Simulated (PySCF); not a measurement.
Input of a response calculation (the driver script's job line, then coordinates in Å):

```
{"job": {"kind": "uv", "xc": "CAM-B3LYP", "basis": "def2-SVPD", "nstates": 8, "ntriplets": 3}, "charge": 0, "multiplicity": 1}
C      3.630153     0.332763    -0.552707
C      2.207259     0.201736    -0.333741
C      1.024366     0.089267    -0.147894
C     -0.362095    -0.036108     0.055258
C     -1.565021     0.222034    -0.885300
C     -2.414621     0.590699     0.299624
C     -2.354531    -0.839009    -0.169161
C     -1.170361    -1.098111     0.777873
C     -1.230363     0.328630     1.245436
H      4.062768    -0.634902    -0.808794
H      4.113835     0.708880     0.349120
H      3.817684     1.030060    -1.369411
H     -1.602638     0.555206    -1.905810
H     -3.244987     1.268469     0.374109
H     -3.128836    -1.489668    -0.531869
H     -0.836708    -1.985011     1.284641
H     -0.952904     0.767093     2.186361
```

Level of theory: TDDFT CAM-B3LYP/def2-SVPD, vertical, gas phase, core orbitals frozen in the response (PySCF 2.14.0, density-fitted response routines). Job line and output are in the format of a driver script around the code.

Problem. What does the script print for it?

Solution. 
```
coarse grid: 14736 points
cycle   1  E = -346.9820444565  dE =  2.368e+00  |g| = 3.186e-01  |ddm| = 2.209e+01
cycle   2  E = -347.0071325640  dE = -2.509e-02  |g| = 1.850e-01  |ddm| = 5.334e+00
cycle   3  E = -347.0160189539  dE = -8.886e-03  |g| = 4.525e-02  |ddm| = 1.096e+00
cycle   4  E = -347.0163731936  dE = -3.542e-04  |g| = 2.946e-02  |ddm| = 6.321e-01
cycle   5  E = -347.0165754645  dE = -2.023e-04  |g| = 6.388e-03  |ddm| = 8.829e-02
cycle   6  E = -347.0165849699  dE = -9.505e-06  |g| = 1.767e-03  |ddm| = 2.444e-02
final grid: 143848 points
cycle   7  E = -347.0929708623  dE = -5.056e-05  |g| = 4.737e-03  |ddm| = 3.964e-01
cycle   8  E = -347.0929705399  dE =  3.224e-07  |g| = 5.117e-03  |ddm| = 8.779e-02
cycle   9  E = -347.0929766010  dE = -6.061e-06  |g| = 4.939e-04  |ddm| = 3.005e-02
cycle  10  E = -347.0929766304  dE = -2.942e-08  |g| = 3.783e-04  |ddm| = 2.306e-03
cycle  11  E = -347.0929766641  dE = -3.366e-08  |g| = 8.381e-05  |ddm| = 2.042e-03
cycle  12  E = -347.0929766660  dE = -1.897e-09  |g| = 1.100e-05  |ddm| = 2.897e-04
cycle  13  E = -347.0929766660  dE = -4.320e-11  |g| = 6.254e-06  |ddm| = 8.294e-05
converged SCF energy = -347.0929766660

Static polarisability (au): isotropic 94.126, principal 74.422 76.148 131.809

Singlet excitations
state   eV       nm        f      main configurations
  1   5.5808    222.2   0.00023   H->L+2 0.68, H->L+6 0.17
  2   6.0586    204.6   0.03215   H->L+3 0.32, H->L+5 0.32, H-1->L+2 0.14
  3   6.1410    201.9   0.00869   H->L 0.82, H->L+4 0.10
  4   6.5028    190.7   0.00064   H-1->L+3 0.34, H-1->L+5 0.28, H-2->L+5 0.13
  5   6.6513    186.4   0.00011   H->L+1 0.79
  6   6.7558    183.5   0.04144   H-1->L 0.40, H-1->L+2 0.22, H->L+3 0.10
  7   6.8064    182.2   0.01227   H->L+5 0.32, H-1->L+1 0.21, H->L+3 0.18
  8   6.9022    179.6   0.01040   H-1->L 0.23, H->L+3 0.18, H-2->L 0.15

Triplet excitations (Tamm-Dancoff, eV): 4.9777 5.2288 5.5041
```

Isolated species at its GFN2-xTB geometry, gas phase.

The SCF starts on a coarse grid; the energy jumps when the final grid takes over, and dE counts afresh there. H and L stand for HOMO and LUMO.

Time and hardware: the TDDFT CAM-B3LYP/def2-SVPD run behind this (17 atoms in its input) needed 71 s (wall time) on one thread of Arm Neoverse V1, with a peak memory of 1.1 GiB. The host was shared, so the time is rough.
